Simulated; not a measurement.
Values are calculated unless marked as measured or tabulated.
Si4+, configuration [Ne] (the NIST ground configuration).

Code: a radial shooting solver on a logarithmic mesh with Libxc functionals. Model: scalar-relativistic Kohn-Sham, PBE, spin-polarised, spherical densities, finite nucleus; Fermi nuclear charge, rms radius 3.1224 fm.

Energy parts (hartree):
total: -286.05673
kinetic: 286.84382
electron-nucleus: -662.93008
Hartree: 109.50737
exchange-correlation: -19.47783

Orbitals (lengths in bohr, moments of r in powers of bohr; <r^-3> diverges for s and p1/2):
orbital  occ.  eigenvalue (hartree)  <1/r>  <r^-3>      <r^4>     <r>
1s          2             -67.65744  13.64       -  0.0007200  0.1113
2s          2              -7.06975  2.594       -     0.2641  0.5642
2p          6              -5.45923  2.480   49.08     0.2739  0.5312

The highest occupied level is 2p at -148.55 eV. The electron density at the nucleus is 1906 e/bohr^3 (large components only). The density falls to 0.001 e/bohr^3 at r = 1.79 bohr. For comparison, the ionisation energy in NIST's Atomic Spectra Database is 166.77 eV (measured). In exact Kohn-Sham theory the highest level is minus the ionisation energy, but local and semilocal functionals leave it too shallow, through self-interaction and a potential that decays too fast; potentials with the right tail come closer.

Timing: the calculation behind this took 0.12 s on one thread (processor not recorded).
